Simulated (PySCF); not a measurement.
# Static response to an electric field

Species: C4H5ClN2Si.
SMILES with atom numbers: `[N:1]#[C:2][CH2:3][SiH:4]([Cl:5])[CH2:6][C:7]#[N:8]` (hydrogens: H9, H10 on C3; H11 on Si4; H12, H13 on C6)

Structure used (GFN2-xTB), in Å, numbered top down from 1:
```
atom  x, y, z in Å
N1    -2.3425    1.6175   -0.6044
C2    -1.8822    0.5708   -0.5987
C3    -1.2679   -0.7229   -0.5538
Si4    0.0974   -0.7728    0.7987
Cl5   -0.7283   -0.5439    2.6213
C6     1.2607    0.7178    0.4718
C7     1.8544    0.6289   -0.8276
N8     2.3118    0.5308   -1.8710
H9    -0.8345   -0.9314   -1.5334
H10   -2.0414   -1.4674   -0.3588
H11    0.8156   -2.0405    0.6957
H12    2.0579    0.7620    1.2157
H13    0.6945    1.6516    0.5268
```

Level: CAM-B3LYP/def2-SVPD (PySCF), static field, nuclei fixed, core orbitals frozen in the response. The polarisability tensor in these axes (au):

```
x   87.78 -3.62 -7.95
y   -3.62 82.87 -4.20
z   -7.95 -4.20 95.26
```

Problem. What are the eigenvalues, a third of the trace, and Δα (Δα² = ½Σ(αi − αj)² over the three pairs)?

Solution. Principal values 77.44, 88.00 and 100.47 au; mean 88.64 au = 13.13 Å³ = 14.61 × 10⁻⁴⁰ C²·m²/J; Δα = 19.97 au (23 % of the mean).

Problem. What is the dipole moment, and where does it point?

Solution. (0.41, -3.32, 2.74) D, 4.32 D in size, pointing from the negative to the positive side. Measured along this direction, the outermost atoms are N1 at the negative end and H11 and Cl5 at the positive end.

Problem. Find the Langevin capture rate constant for H3O+ (19.018 u) meeting this molecule (143.991 u), k = 2.342 × 10⁻⁹ cm³/s × √(α in Å³ / reduced mass in u).

Solution. The reduced mass is 16.80 u, so k = 2.07 × 10⁻⁹ cm³/s. The formula leaves out the permanent dipole, which adds to the capture rate.

Problem. Refractivity n − 1 of an ideal gas of it at 500 K and 1 atm, from the electronic α?

Solution. N = p/kT = 1.4678 × 10¹⁹ cm⁻³, so n − 1 = 2π × N × 13.13 × 10⁻²⁴ cm³ = 1211 × 10⁻⁶ at long wavelengths.

Problem. Orientational against electronic polarisability at 250 K (dilute gas, rigid molecules)?

Solution. In Gaussian units μ²/3kT = 180.34 Å³ against 13.13 Å³, a ratio of 13.73; the Debye molar polarisation (4π/3)N_A(α + μ²/3kT) is 488.0 cm³/mol, leaving out the vibrational part.

Problem. Estimate the molar refractivity from the static electronic polarisability.

Solution. Lorentz–Lorenz: R = (4π/3)N_A α = 2.5225 cm³/(mol·Å³) × 13.13 Å³ = 33.1 cm³/mol, in the limit of long wavelengths.

Problem. Traceless (Buckingham) quadrupole moment about the centre of nuclear charge: eigenvalues?

Solution. -16.88, -5.91, 22.79 D·Å. The values depend on the origin, since the dipole doesn't vanish. The electronic extent ⟨r²⟩ about the same centre is 1454 bohr², a root-mean-square distance of 2.35 Å for the 74 electrons.

The structure is a single GFN2-xTB conformer in the gas phase; no vibrational or solvent corrections.

Cost: the TDDFT CAM-B3LYP/def2-SVPD run behind this (13 atoms in its input) took 1.7 min on one thread of Intel Xeon at 2.5 GHz, with a peak memory of 1 GiB. The host was shared, so the time is rough.
